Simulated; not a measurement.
```yaml
crystal:
  periodic: [false, false, false]
  atoms:
    - {symbol: O, position_ang: [2.958294, -0.590934, -0.319061]}
    - {symbol: C, position_ang: [2.059235, 0.073277, -0.410127]}
    - {symbol: Ga, position_ang: [0.210647, 1.189347, -0.499607]}
    - {symbol: Sn, position_ang: [-1.242782, -0.752060, 0.521757]}
    - {symbol: H, position_ang: [0.188423, 1.383872, -2.057723]}
    - {symbol: H, position_ang: [0.654691, 2.356795, 0.452161]}
    - {symbol: H, position_ang: [-2.883514, -0.279569, 0.634658]}
    - {symbol: H, position_ang: [-1.201007, -2.182334, -0.421327]}
    - {symbol: H, position_ang: [-0.743997, -1.198414, 2.099269]}
basis:
  gaussian: {orbitals: ANO-RCC-VTZP}
total_charge: 1
magnetization: {spin_polarized: true, initial_magnetization: 2}
hamiltonian: {xc: {name: revPBE0}, pseudopotentials: {relativity: none}}
scf: {lower_state_search: light}
output: {forces: true}
```

```sh
$ dft run in.yaml --threads 4 --pin off --events-out ev --progress --plain --max-ram 10444MiB
```

Shortened log:

```
Error: a molecule whose nuclei and cores have a total charge of 100 cannot have a net charge of 1 together with 2 unpaired electrons
```

(1) What is wrong with this run?

Results:

(1) The number of unpaired electrons doesn't fit the electron count. The input was rejected before any iteration.
